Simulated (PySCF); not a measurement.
Two species compared at the same levels of theory.

First species: C₅H₈O₂Si.
Numbering: `[CH3:1][C:2]#[C:3][CH2:4][C:5](=[O:6])[O:7][SiH3:8]` (hydrogens: H9, H10, H11 on C1; H12, H13 on C4; H14, H15, H16 on Si8)

Cartesian coordinates in Å at the PBE0-D3(BJ)/def2-SVP level; atoms count from 1:
```xyz
16
C5H8O2Si angstrom
C      3.3259    0.7199    0.4310
C      2.1478   -0.1056    0.2243
C      1.1626   -0.7897    0.0568
C     -0.0112   -1.6206   -0.1615
C     -1.2880   -0.8670   -0.4741
O     -2.1058   -1.2443   -1.2744
O     -1.4556    0.2391    0.2477
Si    -2.8879    1.1466   -0.0380
H      3.9507    0.3238    1.2468
H      3.0434    1.7509    0.6956
H      3.9471    0.7641   -0.4771
H     -0.2221   -2.2210    0.7426
H      0.1448   -2.3365   -0.9821
H     -4.0852    0.3377    0.3117
H     -2.7426    2.2930    0.8962
H     -2.9281    1.6160   -1.4473
```

Second species: C5H9ClO2.
SMILES: `CC(C)(Cl)CC(=O)O`

Levels: CAM-B3LYP/def2-SVPD for dipole moment, HOMO energy, LUMO energy, HOMO–LUMO gap, static isotropic polarisability and electronic spatial extent ⟨r²⟩ about the centre of nuclear charge; TDDFT CAM-B3LYP/def2-SVPD for lowest singlet excitation; PBE0-D3(BJ)/def2-SVP for rotational constant A and rotational constant C. Geometries: PBE0-D3(BJ)/def2-SVP. All species are isolated and taken at one optimised geometry, non-relativistic unless stated; the electronic structure was computed with PySCF and density fitting.

Dipoles, sizes and rotational constants follow the conformer. The torsions of the flexible species, by atom-mapped SMILES:
- `[CH3:1][C:2]#[C:3][CH2:4][C:5](=[O:6])[O:7][SiH3:8]`: C3–C4–C5–O6 142°, C4–C5–O7–Si8 180°
- `[CH3:1][C:2]([CH3:3])([Cl:4])[CH2:5][C:6](=[O:7])[OH:8]`: C1–C2–C5–C6 66°, C2–C5–C6–O7 -7°, H–O8–C6–C5 179°

Values for the first species:

- Dipole moment: 2.14 D
- HOMO energy: -8.78 eV
- LUMO energy: 0.80 eV
- HOMO–LUMO gap: 9.58 eV
- Lowest singlet excitation: 5.78 eV
- Static isotropic polarisability: 91.6 au
- Electronic spatial extent ⟨r²⟩ about the centre of nuclear charge: 1686 bohr²
- Rotational constant A: 3.063 GHz
- Rotational constant C: 0.670 GHz

(1) Estimate the same properties for the second species, and the change in each.

Results:

(1) 
```tsv
property	first	second	second less first
dipole moment	2.14 D	1.72 D	-0.42 D
HOMO energy	-8.78 eV	-9.87 eV	-1.09 eV
LUMO energy	0.80 eV	0.82 eV	+0.02 eV
HOMO–LUMO gap	9.58 eV	10.69 eV	+1.11 eV
lowest singlet excitation	5.78 eV	5.91 eV	+0.13 eV
static isotropic polarisability	91.6 au	81.5 au	-10.1 au
electronic spatial extent ⟨r²⟩ about the centre of nuclear charge	1686 bohr²	1311 bohr²	-375 bohr²
rotational constant A	3.063 GHz	3.029 GHz	-0.034 GHz
rotational constant C	0.670 GHz	0.905 GHz	+0.235 GHz
```

On the first: In atomic units the dipole is 0.84 e·bohr (1 au = 2.5417 D). S1 lies 3.80 eV below the HOMO–LUMO gap; its leading configuration is HOMO−2→LUMO+1, weight 0.31, beside HOMO→LUMO+1, weight 0.23.

On the second: The polarisability is 12.08 Å³ as a volume (1 au = 0.148185 Å³), or 1.13 au for each of the 72 electrons. The 6 singlets span 5.91 to 8.24 eV, and their oscillator strengths add up to 0.12.

Wall-clock times with 16 to 17 atoms in the input: PBE0-D3(BJ)/def2-SVP geometry optimisation (2 runs), 52 s to 2.8 min each; TDDFT CAM-B3LYP/def2-SVPD (2 runs), 44 s to 3.4 min each. They ran on one thread of Arm Neoverse V2 or Intel Xeon 6975P-C. This isn't a like-for-like benchmark. The hosts were shared with other jobs, which can slow a run.
